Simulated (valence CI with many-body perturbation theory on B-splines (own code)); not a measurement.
Questions on Bh68+

Level of theory: valence CI with perturbative core correlation (CI+MBPT): three valence electrons over a frozen Dirac-Fock core [Kr], a basis of 7 s, 7 p, 8 d, 6 f, 4 g, 1 h functions for each j, with the one-electron correlation potential Σ1 (screened to all orders), the two-electron term Σ2, the three-electron term Σ3, Breit, model QED; selected single and double excitations, second order for the rest, scaled by the run's own slope (own B-spline code, finite nucleus).

The last digits are not significant, and no measured levels were compared; by estimate large intervals hold to a few tenths of a per cent, small ones and those within an open d or f shell to about a per cent. Excitations out of the core, of the other parity, are not computed and may begin above about 233 eV (a cautious bound); beyond it only levels of the ground parity were kept, without lifetimes.

Levels are named by their leading jj configuration (3d3/2^4 stands for four electrons in 3d with j = 3/2), which in mixed levels can hold well under half, so a name can repeat and another be missing.

Rates and lifetimes use the calculated energies. Strong lines usually hold to 10 to 20 %, long lifetimes can be off by a factor of two.

Task: What is the ground level?

Result: (4d3/2^3) J=3/2, composition 44 % 4d³ ²D + 37 % 4d³ ⁴F + 13 % 4d³ ²P, g = 0.763.

Task: What is the ionisation energy?

Result: 4980.3 eV; NIST lists 4980 ± 50 eV (theoretical).

Task: How well does LS coupling describe the low levels?

Result: Among the lowest 19 levels the leading LS term, summed over configurations, holds 57 % on average. For single configurations the figures are 57 % in LS and 100 % in jj coupling. Terms mix most in the J = 3/2 level at 125.06 eV, where the leading one holds 38 %.

Time and hardware: the run behind this took 28 s of wall time on one thread of Intel Xeon at 2.3 GHz. The host was shared with other jobs.
